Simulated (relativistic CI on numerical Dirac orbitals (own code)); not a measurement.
## What each ingredient does to the levels of Cn⁸⁹⁺

Base calculation: Dirac-Coulomb-Breit CI, separate exchange-only KLI orbitals for each configuration, QED by a radiative potential, unscaled Slater integrals.

CI space (outside the closed core [Ne]): 3s2 3p6 3d5, 3s2 3p5 3d6, 3s2 3p4 3d7, 3s 3p6 3d6, 3p6 3d7, 3s 3p5 3d7, 3s2 3p6 3d4 4s, 3s2 3p6 3d4 4p, 3s2 3p4 3d6 4s, 3s2 3p5 3d5 4s, 3s2 3p6 3d4 4f, 3s2 3p6 3d3 4s2, 3s2 3p6 3d4 5s, 3p6 3d6 4s, 3p6 3d5 4s2. Levels of other configurations are missing.

Variants: (1) valence Slater integrals scaled by 0.9; (2) QED terms removed; (3) only the first 3 configurations. Shifts of the energy above 3s2 3p6 3d5 2D_5/2, in eV, for the lowest level and the first level of each name with at least 55 % of one term (blank where a level changes its place among those of its configuration and J or its character, or is not in the variant):

```tsv
Level	Base	Δ(1)	Δ(2)	Δ(3)
3s2 3p6 3d5 2D_5/2	0.00	0.00	0.00	0.00
3s2 3p6 3d5 2D_3/2	556.32	-5.46	-0.91	+0.03
3s2 3p6 3d5 4G_9/2	982.22	+0.57	-1.83	-0.13
3s2 3p6 3d5 2I_13/2	982.29	-0.29	-1.83	-0.32
3s2 3p6 3d5 4D_1/2	996.83	-0.01	-1.83	+0.08
3s2 3p6 3d5 4F_5/2	1015.97	-2.00	-1.82	-0.06
3s2 3p6 3d5 2P_3/2	1069.64	-7.20	-1.82	+0.23
3s2 3p5 3d6 4H°_13/2	1520.03	+5.12	+4.20	-0.12
3s2 3p5 3d6 4I°_15/2	1530.58	+3.58	+4.20	-0.31
```

At this charge energies of transitions that change n are usually good to better than 1 %, and those within a shell (Δn = 0) to a few per cent.

Ionisation energy from the two ground configurations alone: base 13373.4 eV.

LS names give the leading component of a level, which can be under half, so a name can repeat, a term be missing and a line seem to break the LS rules.

Time and hardware: 4 timed runs behind this took 0.48 to 2.1 s of wall time each, on one thread (processor not recorded).
